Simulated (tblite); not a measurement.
C₆H₁₀FN (charge +1 and doublet state).
Numbering: `[CH2:1]=[C:2]1[CH2:3][C@@H:4]([NH2+:5])[C@@:6]1([CH3:7])[F:8]` (hydrogens: H9, H10 on C1; H11, H12 on C3; H13 on C4; H14, H15 on N5; H16, H17, H18 on C7)

The geometry is computed with GFN2-xTB (gas phase). This method treats the open shell by occupation alone, without spin polarisation.

List the bond lengths, angles and torsions at this level.

```json
{"bond": "C1=C2", "length (Å)": "1.319"}
{"bond": "C2–C3", "length (Å)": "1.510"}
{"bond": "C3–C4", "length (Å)": "1.521"}
{"bond": "C4–N5", "length (Å)": "1.354"}
{"bond": "C4–C6", "length (Å)": "1.751"}
{"bond": "C6–C7", "length (Å)": "1.489"}
{"bond": "C6–F8", "length (Å)": "1.350"}
{"bond": "C2–C6", "length (Å)": "1.501"}
{"bond": "C1–H9", "length (Å)": "1.076"}
{"bond": "C1–H10", "length (Å)": "1.077"}
{"bond": "C3–H11", "length (Å)": "1.090"}
{"bond": "C3–H12", "length (Å)": "1.090"}
{"bond": "C4–H13", "length (Å)": "1.090"}
{"bond": "N5–H14", "length (Å)": "1.010"}
{"bond": "N5–H15", "length (Å)": "1.011"}
{"bond": "C7–H16, C7–H17, C7–H18", "length (Å)": "1.090"}
```

Bonds in one row agree within 0.01 Å and their mean is given. A selection of angles:
```json
{"angle": "C2–C1–H9", "degrees": "121.9"}
{"angle": "C2–C1–H10", "degrees": "120.8"}
{"angle": "H9–C1–H10", "degrees": "117.3"}
{"angle": "C1–C2–C3", "degrees": "133.3"}
{"angle": "C1–C2–C6", "degrees": "131.0"}
{"angle": "C3–C2–C6", "degrees": "95.7"}
{"angle": "C2–C3–C4", "degrees": "92.5"}
{"angle": "C2–C3–H11", "degrees": "113.8"}
{"angle": "C2–C3–H12", "degrees": "113.5"}
{"angle": "C4–C3–H11", "degrees": "113.9"}
{"angle": "C4–C3–H12", "degrees": "113.5"}
{"angle": "H11–C3–H12", "degrees": "109.0"}
{"angle": "C3–C4–N5", "degrees": "119.6"}
{"angle": "C3–C4–C6", "degrees": "85.7"}
{"angle": "C3–C4–H13", "degrees": "115.7"}
{"angle": "N5–C4–C6", "degrees": "115.2"}
{"angle": "N5–C4–H13", "degrees": "113.2"}
{"angle": "C6–C4–H13", "degrees": "103.1"}
{"angle": "C4–N5–H14", "degrees": "121.1"}
{"angle": "C4–N5–H15", "degrees": "119.9"}
{"angle": "H14–N5–H15", "degrees": "116.3"}
{"angle": "C4–C6–C7", "degrees": "115.1"}
{"angle": "C4–C6–F8", "degrees": "104.9"}
{"angle": "C7–C6–F8", "degrees": "112.0"}
{"angle": "C2–C6–C4", "degrees": "84.3"}
{"angle": "C2–C6–C7", "degrees": "122.3"}
{"angle": "C2–C6–F8", "degrees": "113.9"}
{"angle": "C6–C7–H16", "degrees": "111.3"}
{"angle": "C6–C7–H18", "degrees": "107.7"}
{"angle": "H16–C7–H17", "degrees": "110.3"}
{"angle": "H17–C7–H18", "degrees": "106.8"}
```

Dihedral angles: C1–C2–C3–C4 -167° (antiperiplanar); C2–C3–C4–N5 -126° (anticlinal); C3–C4–C6–C7 133° (anticlinal); C1–C2–C6–C4 168° (antiperiplanar).

The 4-membered ring C2–C3–C4–C6 has internal angles of 84.3° to 95.7°; it is slightly puckered (a soft mode that the optimisation may not have finished), 0.07 Å rms from its mean plane, widest ring torsion 11°. C1 (carbon bonded to C and 2 H) is planar (angles 121.9°, 120.8° and 117.3°, sum 359.9°, 0.02 Å off the plane of its three neighbours). N5 (nitrogen bonded to C and 2 H) is almost planar (angles 121.1°, 119.9° and 116.3°, sum 357.3°, 0.11 Å off the plane of its three neighbours). C2 (carbon bonded to 3 C) is planar (angles 133.3°, 131.0° and 95.7°, sum 360.0°, 0.02 Å off the plane of its three neighbours). The C–C distances run from 1.319 Å (C1=C2, drawn double) to 1.751 Å (C4–C6, drawn single), a spread of 0.432 Å. Of the pairs four or more bonds apart, H12···H15 is among the closest relative to their van der Waals radii: 2.42 Å, 101 % of the sum of Bondi's values.

Point group: C1 (no symmetry element, even within 0.4 Å). Its GFN2-xTB frequencies are all real (lowest 55 cm⁻¹). Torsions: C3–C4–N5–H -175° and 24°, C1–C2–C3–C4 -167°, C2–C3–C4–N5 -126°, C3–C4–C6–C7 133°, C1–C2–C6–C4 168°. 2 starts were optimised and ended at 0.00 and 0.07 kcal/mol (GFN2-xTB); the lowest of these is shown.

The run took 0.78 s of wall time on Arm Neoverse V1, one thread, no GPU, shared host with 64 logical CPUs at a one-minute load of 16. This is the geometry optimisation.

One conformer stands for the species.
